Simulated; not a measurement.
Computed with an electronic-structure code on PBE0-D4/def2-TZVP structures; ΔE is electronic, products minus reactants. CCSD(T)/CBS is the MP2 limit (def2-TZVPP, def2-QZVPP) plus CCSD(T) − MP2 in def2-TZVPP, frozen cores. Functionals use def2-TZVPP. B3LYP here is the variant with VWN-RPA as its local correlation; programs differ in this. One conformer a species, not always the lowest.

Reaction (cleavage of the Si–Si bond): `BN([SiH2][SiH3])[SiH2]Cl` + `[SiH3]C#CS` → `[SiH3]C#CS[SiH3]` + `BN([SiH3])[SiH2]Cl`

```tsv
level	ΔE (kcal/mol)	difference from CCSD(T)/CBS
r2SCAN-D4	-13.8	0.9
B3LYP-D4	-13.7	1.0
B2PLYP	-15.4	-0.7
PBE0	-12.9	1.8
B3LYP	-14.4	0.3
MP2/def2-TZVPP	-17.0	-2.3
CCSD/def2-TZVPP	-14.3	0.4
CCSD(T)/def2-TZVPP	-14.2	0.5
HF/CBS(def2)	-17.4	-2.7
CCSD/CBS(def2)	-14.7	0.0
CCSD(T)/CBS	-14.7	0
```

Largest T1 diagnostic among the species: 0.013.

From PBE to PBE0 (25 % exact exchange), in def2-TZVPP and without D4, ΔE moves by −1.0 kcal/mol.

CCSD(T)/CBS has its own doubt, a few kJ/mol and more with outer-core shells, so smaller differences from it don't rank the levels.

Wall-clock times of runs on species here: PBE0-D4/def2-TZVP vibrational analysis (2 runs), 60 s to 2.8 min each. They ran on 4 threads of Arm Neoverse V2 (where recorded). Some shared hosts; development build.
